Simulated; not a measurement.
Relaxation of C2H6FNSi (11 atoms, charge 0, multiplicity 1), to a largest force component of 0.02 eV/Å in at most 50 steps.

Theory: RKS PBE0/def2-SVP.

```xyz
11
Properties=species:S:1:pos:R:3:forces:R:3
N 0.752 0.948 1.647 -3.94 0.20 -2.03
C -0.437 1.001 1.022 0.06 0.53 0.62
Si -0.755 -0.074 -0.498 1.66 0.70 0.97
C 0.844 -1.062 -0.910 -3.81 -2.18 -0.03
F 0.512 -1.846 -2.023 0.52 0.10 0.07
H 0.681 1.658 2.432 1.99 -1.73 -0.78
H 1.296 0.221 1.139 1.51 1.17 2.20
H -1.855 -0.944 -0.230 -0.92 -0.92 0.25
H -1.114 0.811 -1.588 -0.12 0.49 -0.71
H 1.633 -0.441 -1.120 2.62 1.66 -0.68
H 1.043 -1.750 -0.074 0.42 -0.02 0.11
```

Problem. Where does it end, and by what steps?

Solution. The forces met the threshold. After 9 steps the energy has fallen by 1.307 eV; H7 moved furthest, 0.59 Å.

```
step  energy less start (eV)  largest force component (eV/Å)  accepted
   0                  0.0000                           3.943       yes
   1                 -0.8512                           2.680       yes
   2                 -1.2414                           0.928       yes
   3                 -1.2412                           0.572        no
   4                 -1.2794                           0.552       yes
   5                 -1.3007                           0.246       yes
   6                 -1.3017                           0.229       yes
   7                 -1.3071                           0.084       yes
   8                 -1.3072                           0.038       yes
   9                 -1.3074                           0.008       yes
```

```xyz
11
Properties=species:S:1:pos:R:3
N 0.595 1.080 1.732
C -0.488 1.022 1.022
Si -0.675 -0.080 -0.476
C 0.776 -1.193 -1.059
F 0.380 -1.914 -2.170
H 0.646 1.699 2.547
H 1.471 0.559 1.588
H -1.832 -0.978 -0.180
H -1.027 0.823 -1.612
H 1.668 -0.594 -1.325
H 1.087 -1.903 -0.270
```

The run took 27 s on 2 threads of Intel(R) Xeon(R) Platinum 8375C CPU @ 2.90GHz (Ice Lake), with other jobs on the host, peak memory 0.24 GiB.
